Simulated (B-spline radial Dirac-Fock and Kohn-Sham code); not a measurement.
# Widths and yields of inner-shell holes in Hg⁶⁺

System: the Hg⁶⁺ ion, configuration [Xe] 4f14 5d6.

Method: independent-particle radiative and Coulomb Auger rates from relativistic LDA hole-state orbitals, with Dirac-Fock energies. Computed with an atomic code on a B-spline grid.

Partial widths are in eV. Coster-Kronig decay leaves a hole in the same principal shell; its rates are the weakest part of the model, often 1.5 to 2.5 times too large and more for N holes. Holes without an open Auger channel, or with an unreliable SCF state, are not listed.

```tsv
hole	radiative	Auger	Coster-Kronig	total	fluorescence yield	lifetime (fs)
K	51.4	1.70	0	53.1	0.968	0.0124
L1	1.21	2.02	7.44	10.7	0.113	0.0617
L2	2.07	2.92	0.743	5.74	0.362	0.115
L3	1.83	3.89	0	5.72	0.319	0.115
M1	0.0474	1.23	15.7	17.0	0.00279	0.0387
M2	0.0512	1.34	11.2	12.6	0.00407	0.0524
M3	0.0546	1.70	8.35	10.1	0.00541	0.0651
M4	0.0688	2.27	0	2.34	0.0294	0.281
M5	0.0648	2.39	0	2.46	0.0264	0.268
N1	0.00186	0.182	8.59	8.78	0.000212	0.0750
N2	0.00280	0.196	12.1	12.3	0.000228	0.0536
N3	0.00178	0.216	5.66	5.88	0.000304	0.112
N4	0.00196	0.242	7.01	7.25	0.000270	0.0907
N5	0.00167	0.268	6.39	6.66	0.000251	0.0988
```
